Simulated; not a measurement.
Values are calculated unless marked as measured or tabulated.
All-electron atom: Cn in [Rn] 5f14 6d10 7s2 (a chosen configuration; the ground configuration is not known).

Code: a radial shooting solver on a logarithmic mesh with Libxc functionals. Model: scalar-relativistic Kohn-Sham, PBE, spin-unpolarised, spherical densities, point nucleus.

Energy parts (Ry):
total: -94140.2916
kinetic: 127149.9333
electron-nucleus: -253379.4443
Hartree: 33459.2900
exchange-correlation: -1370.0707

Orbitals (lengths in bohr, moments of r in powers of bohr):
[
 {"orbital": "1s", "occ.": "2", "eigenvalue (Ry)": "-14243.96", "<r>": "0.009712", "<r^4>": "6.052e-08"},
 {"orbital": "2s", "occ.": "2", "eigenvalue (Ry)": "-2900.765", "<r>": "0.04088", "<r^4>": "7.372e-06"},
 {"orbital": "2p", "occ.": "6", "eigenvalue (Ry)": "-2159.299", "<r>": "0.04156", "<r^4>": "9.218e-06"},
 {"orbital": "3s", "occ.": "2", "eigenvalue (Ry)": "-776.3213", "<r>": "0.1070", "<r^4>": "0.0002642"},
 {"orbital": "3p", "occ.": "6", "eigenvalue (Ry)": "-579.0259", "<r>": "0.1173", "<r^4>": "0.0004018"},
 {"orbital": "3d", "occ.": "10", "eigenvalue (Ry)": "-463.2018", "<r>": "0.1083", "<r^4>": "0.0003248"},
 {"orbital": "4s", "occ.": "2", "eigenvalue (Ry)": "-221.2589", "<r>": "0.2284", "<r^4>": "0.004945"},
 {"orbital": "4p", "occ.": "6", "eigenvalue (Ry)": "-157.6381", "<r>": "0.2578", "<r^4>": "0.008213"},
 {"orbital": "4d", "occ.": "10", "eigenvalue (Ry)": "-113.5737", "<r>": "0.2663", "<r^4>": "0.01001"},
 {"orbital": "4f", "occ.": "14", "eigenvalue (Ry)": "-72.65923", "<r>": "0.2528", "<r^4>": "0.009103"},
 {"orbital": "5s", "occ.": "2", "eigenvalue (Ry)": "-57.06507", "<r>": "0.4511", "<r^4>": "0.07168"},
 {"orbital": "5p", "occ.": "6", "eigenvalue (Ry)": "-35.98131", "<r>": "0.5247", "<r^4>": "0.1340"},
 {"orbital": "5d", "occ.": "10", "eigenvalue (Ry)": "-19.96130", "<r>": "0.5922", "<r^4>": "0.2304"},
 {"orbital": "6s", "occ.": "2", "eigenvalue (Ry)": "-10.09916", "<r>": "0.9224", "<r^4>": "1.259"},
 {"orbital": "5f", "occ.": "14", "eigenvalue (Ry)": "-5.31841", "<r>": "0.7096", "<r^4>": "0.5753"},
 {"orbital": "6p", "occ.": "6", "eigenvalue (Ry)": "-4.48466", "<r>": "1.167", "<r^4>": "3.399"},
 {"orbital": "7s", "occ.": "2", "eigenvalue (Ry)": "-0.69402", "<r>": "2.440", "<r^4>": "73.84"},
 {"orbital": "6d", "occ.": "10", "eigenvalue (Ry)": "-0.58916", "<r>": "1.754", "<r^4>": "24.55"}
]

The highest occupied level is 6d at -8.016 eV. The density falls to 0.001 e/bohr^3 at r = 4.29 bohr.

Run time: the calculation behind this took 0.24 s of wall time on one thread (processor not recorded).
